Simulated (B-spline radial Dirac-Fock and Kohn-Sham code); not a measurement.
## Photoemission from Cm⁵⁺ at 2370 eV, detector at θ = 54.7°, φ = 0°

System: curium as Cm⁵⁺, configuration [Rn] 5f5. The computed values come from a radial atomic solver: Dirac-Hartree-Slater photoionisation with a Latter tail; cross sections with all multipoles, angular parameters from the dipole term and its interference with E2. Thresholds are orbital energies of the model. For linearly polarised light dσ/dΩ = σ/(4π) [1 + β P₂(cos θ) + (δ + γ cos²θ) sin θ cos φ], with θ from the polarisation vector and φ the angle between the beam and the projection of the electron momentum on the plane normal to the polarisation. The dipole factor is 1 + βP₂ and the non-dipole term is the rest of the bracket. Open shells are filled statistically over j.

| subshell | threshold (eV) | σ (kb) | β | γ | δ | dipole factor | non-dipole term | dσ/dΩ (kb/sr) |
| --- | --- | --- | --- | --- | --- | --- | --- | --- |
| 4s | 1729.0 | 15.4 | 1.49 | 1.03 | 0.005 | 1.001 | +0.285 | 1.58 |
| 4p1/2 | 1558.2 | 15.9 | 1.12 | 0.82 | 0.051 | 1.001 | +0.264 | 1.60 |
| 4p3/2 | 1258.6 | 60.3 | 1.19 | 0.39 | 0.021 | 1.001 | +0.123 | 5.40 |
| 4d3/2 | 983.9 | 84.5 | 0.99 | 0.01 | 0.010 | 1.001 | +0.010 | 6.80 |
| 4d5/2 | 929.2 | 122 | 1.21 | -0.03 | 0.009 | 1.001 | -0.001 | 9.74 |
| 4f5/2 | 566.2 | 99.4 | 1.04 | 0.19 | 0.087 | 1.001 | +0.122 | 8.88 |
| 4f7/2 | 551.2 | 125 | 1.04 | 0.21 | 0.088 | 1.001 | +0.128 | 11.2 |
| 5s | 448.0 | 5.44 | 1.62 | 0.69 | -0.001 | 1.001 | +0.187 | 0.514 |
| 5p1/2 | 378.4 | 5.52 | 1.54 | 0.52 | -0.013 | 1.001 | +0.132 | 0.497 |
| 5p3/2 | 302.5 | 16.8 | 1.45 | 0.21 | -0.006 | 1.001 | +0.052 | 1.41 |
| 5d3/2 | 198.8 | 17.9 | 1.24 | -0.04 | 0.007 | 1.001 | -0.005 | 1.42 |
| 5d5/2 | 187.2 | 25.3 | 1.39 | -0.05 | 0.007 | 1.001 | -0.006 | 2.00 |
| 5f5/2 | 72.68 | 3.99 | 1.13 | 0.26 | 0.081 | 1.001 | +0.136 | 0.361 |
| 5f7/2 | 70.86 | 4.96 | 1.12 | 0.28 | 0.082 | 1.001 | +0.142 | 0.451 |
| 6s | 117.9 | 1.31 | 1.64 | 0.63 | -0.002 | 1.001 | +0.169 | 0.122 |
| 6p1/2 | 95.40 | 1.20 | 1.60 | 0.45 | -0.016 | 1.001 | +0.109 | 0.106 |
| 6p3/2 | 80.35 | 3.35 | 1.49 | 0.17 | -0.008 | 1.001 | +0.041 | 0.278 |
